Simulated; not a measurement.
Reactions of C₃H₅FO₂, SMILES `CC(O)(F)C=O`.

Gas-phase electronic energies from the program, PBE0-D4/def2-TZVP geometries. CCSD(T)/CBS adds triple-zeta CCSD(T) − MP2 to the extrapolated MP2 energy (def2 sets, frozen cores). This one scheme is used for every species. Functionals use def2-TZVPP. Elements past krypton have def2 core potentials. For Te outer-core shells are correlated without core-valence functions, which leaves a few kJ/mol of doubt a bond. Each species was taken in one conformer, which may not be the lowest.

```
                                               reaction  PBE-D4 (kcal/mol)  CCSD(T)/CBS(def2) (kcal/mol)
    `CC(O)(F)C=O` + `COB(O)S` → `COB(S)OC` + `O=CC(O)F`               18.6                          19.8
`CC(O)(F)C=O` + `O=C=NBCl` → `CB(Cl)N=C=O` + `O=CC(O)F`               -6.8                          -5.9
                          `CC(O)(F)C=O` → `O/C=C(/O)CF`               20.0                          21.2
           `CC(O)(F)C=O` + H₂Te → `O=C[TeH]` + `CC(O)F`               -4.0                          -0.3
      `CC(O)(F)C=O` + `CNC=N` → `CN(C=N)C=O` + `CC(O)F`              -13.9                         -12.4
```

Largest T1 diagnostic: 0.016, for `O=C[TeH]`.

Wall times of runs on species here: PBE0-D4/def2-TZVP vibrational analysis (8 runs), 1.5 s to 3.9 min each. They ran on 2 to 4 threads of various AMD EPYC, Arm Neoverse and Intel Xeon processors (where recorded). Some shared hosts; development build.
